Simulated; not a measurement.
Program: an electronic-structure code.

Input:

```yaml
crystal:
  periodic: [false, false, false]
  atoms:
    - { symbol: Ta, position_ang: [0.06322, -0.107442, -0.153907] }
    - { symbol: F, position_ang: [1.844249, -0.767013, -0.122946] }
    - { symbol: F, position_ang: [0.337787, 0.572395, 1.595017] }
    - { symbol: Cl, position_ang: [-0.092442, -0.700552, -2.445841] }
    - { symbol: F, position_ang: [-1.184445, 1.292745, -0.450711] }
    - { symbol: F, position_ang: [-0.975876, -1.542327, 0.436517] }
    - { symbol: O, position_ang: [1.349432, 1.668966, -0.833966] }
    - { symbol: H, position_ang: [0.91796, 2.339798, -1.398249] }
    - { symbol: H, position_ang: [2.218415, 1.454629, -1.226015] }
basis:
  gaussian: { orbitals: def2-SVP }
hamiltonian:
  xc: pbe
neb:
  order_check: false
  images: 9
  f_tol: 0.05
  max_iterations: 8
  final_atoms:
    - { symbol: Ta, position_ang: [-0.10750999, 0.28085886, -0.25599845] }
    - { symbol: F, position_ang: [2.08385799, -0.40584202, -0.23238899] }
    - { symbol: F, position_ang: [0.31678789, 0.81042997, 1.5090774] }
    - { symbol: Cl, position_ang: [-0.33043171, -0.2633049, -2.54629488] }
    - { symbol: F, position_ang: [-1.79252398, 1.07858884, -0.179947] }
    - { symbol: F, position_ang: [-0.32457322, -1.51395157, 0.24623488] }
    - { symbol: O, position_ang: [1.2195398, 1.67757372, -0.83974196] }
    - { symbol: H, position_ang: [1.21808962, 1.99408069, -1.76341707] }
    - { symbol: H, position_ang: [8.1950636, 6.55276543, 5.46237508] }
  initial_path: idpp
```

Command:

```bash
$ dft run input.yaml --threads 4 --pin off --max-ram 5120MiB --backend cpu --events-out ev --progress --plain --runs-dir out
```

Is this a sound run?

One atom of the last end point was typed 6 Å (or 6 cell lengths) along each axis away from where it belongs. The program accepted the input, but its numbers aren't properties of this system. The run was cut off at its time limit.

```
NEB end point (image 0): max|allowed force component| = 3.579e-3 eV/Å (the criterion of neb.relax_end_points is 1.000e-2)
WARN: NEB end point (image 10): max|allowed force component| = 2.380e0 eV/Å (the criterion of neb.relax_end_points is 1.000e-2). That is over neb.f_tol: it is no minimum, so the barrier can be far off. Relax it first
NEB iter   1: max|band force component| = 3.461e0 eV/Å  barrier→ = 7.4224 eV  barrier← = 0.0000 eV  Δτ_max = 0.2000 Å  (2148 SCF iters)
NEB iter   2: max|band force component| = 3.577e0 eV/Å  barrier→ = 7.4224 eV  barrier← = 0.0000 eV  Δτ_max = 0.2000 Å  (914 SCF iters)
Error: SIGTERM received: run cancelled behind 692 evaluations of the mean field
```

Cost: the PBE/def2-SVP path search behind this (9 atoms in its input) was stopped at its time limit after 90 s of wall time on 4 threads of Arm Neoverse V2, with a peak memory of 0.29 GiB. The host was shared, so the time is rough. The program was a development build.
